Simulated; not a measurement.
All-electron atom: As3+ in [Ar] 3d10 4s2 (the NIST ground configuration). Calculated with a radial shooting solver on a logarithmic mesh with Libxc functionals: Dirac Kohn-Sham, HCTH/407, spin-unpolarised, spherical densities, point nucleus.

Radial electron density D(r) = 4 pi r^2 rho(r):

r (bohr)  D(r) (e/bohr)
0.002254          1.610
0.002562          2.023
0.002935          2.570
0.003336          3.209
0.003791          3.992
0.004309          4.947
0.004936          6.180
0.00561           7.579
0.006377          9.239
0.007306          11.32
0.008303          13.59
0.009437          16.17
0.01081           19.24
0.01229           22.39
0.01397           25.72
0.01587           29.12
0.01819           32.63
0.02067           35.64
0.02349           38.14
0.02691           39.99
0.03059           40.81
0.03477           40.63
0.03983           39.43
0.04527           37.61
0.05145           35.56
0.05848           33.86
0.067             33.10
0.07614           33.85
0.08654           36.14
0.09915           39.89
0.1127            43.74
0.1281            46.73
0.1467            47.68
0.1668            45.76
0.1895            41.28
0.2154            35.32
0.2468            29.27
0.2805            25.56
0.3188            24.68
0.3653            26.42
0.4151            29.06
0.4718            30.82
0.5406            30.27
0.6144            27.16
0.6983            22.25
0.7936            16.72
0.9093            11.41
1.033             7.598
1.175             5.043
1.346             3.408
1.529             2.478
1.738             1.818
1.991             1.236
2.263            0.7784
2.572            0.4348
2.924            0.2104
3.35            0.07916
3.807           0.02484
4.327          0.006041
4.957         0.0009962
5.634         0.0001340

D(r) has 3 maxima, at r = 0.0318, 0.143, 0.491 bohr, and minima at 0.0670, 0.311 bohr, inside which lie 2.09, 11.00 electrons.

Time and hardware: the run behind this took 0.12 s of wall time on one thread (processor not recorded).
